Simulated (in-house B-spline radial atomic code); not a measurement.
The outermost shell (largest non-relativistic mean radius) with and without relativity; Dirac values are averaged over j. Computed with a B-spline radial code for spherical atoms: non-relativistic Hartree-Fock and Dirac-Hartree-Fock, averages of the configuration (point nuclei without relativity, finite nuclei with it).

```tsv
ion	configuration	outermost shell	radius non-relativistic (bohr)	radius Dirac (bohr)	radius change (%)	level non-relativistic (eV)	level Dirac (eV)	spin-orbit splitting (eV)
Ta6+	[Xe] 4f13	5p	1.2524	1.2116	-3.2565	-119.711	-123.5	10.632
W6+	[Xe] 4f14	5p	1.2381	1.1958	-3.4142	-121.061	-125.12	11.246
Re6+	[Xe] 4f14 5d1	5d	1.467	1.4814	0.98382	-82.794	-81.164	1.3114
Os6+	[Xe] 4f14 5d2	5d	1.4171	1.4306	0.95172	-86.087	-84.385	1.5118
Ir6+	[Xe] 4f14 5d3	?	?	?	?	?	?	?
Pt6+	[Xe] 4f14 5d4	5d	1.3279	1.3396	0.88389	-92.696	-90.856	1.9642
Au6+	[Xe] 4f14 5d5	?	?	?	?	?	?	?
Hg6+	[Xe] 4f14 5d6	5d	1.2503	1.2605	0.81575	-99.339	-97.36	2.4903
Tl6+	[Xe] 4f14 5d7	5d	1.2152	1.2247	0.78235	-102.674	-100.62	2.783
Pb6+	[Xe] 4f14 5d8	5d	1.1822	1.191	0.74949	-106.019	-103.9	3.0966
Bi6+	[Xe] 4f14 5d9	?	?	?	?	?	?	?
Po6+	[Xe] 4f14 5d10	5d	1.1221	1.1298	0.68569	-112.741	-110.48	3.79
At6+	[Xe] 4f14 5d10 6s1	6s	1.9451	1.7608	-9.4758	-76.846	-85.465	-
```

(1) Fill in the row of Ir6+.

(2) Fill in the row of Au6+.

(3) Fill in the row of Bi6+.

(4) Which member changes most?

Results:

(1) outermost shell: 5d; radius non-relativistic (bohr): 1.3709; radius Dirac (bohr): 1.3835; radius change (%): 0.91809; level non-relativistic (eV): -89.387; level Dirac (eV): -87.616; spin-orbit splitting (eV): 1.7292.

(2) outermost shell: 5d; radius non-relativistic (bohr): 1.2878; radius Dirac (bohr): 1.2987; radius change (%): 0.84967; level non-relativistic (eV): -96.013; level Dirac (eV): -94.104; spin-orbit splitting (eV): 2.2176.

(3) outermost shell: 5d; radius non-relativistic (bohr): 1.1511; radius Dirac (bohr): 1.1593; radius change (%): 0.71723; level non-relativistic (eV): -109.375; level Dirac (eV): -107.18; spin-orbit splitting (eV): 3.4319.

(4) Astatine (At6+): its 6s shell contracts by 9.5 %.

Timing: 26 timed runs behind this took 0.08 to 1.9 s of wall time each (median 0.77 s), on one thread (processor not recorded).
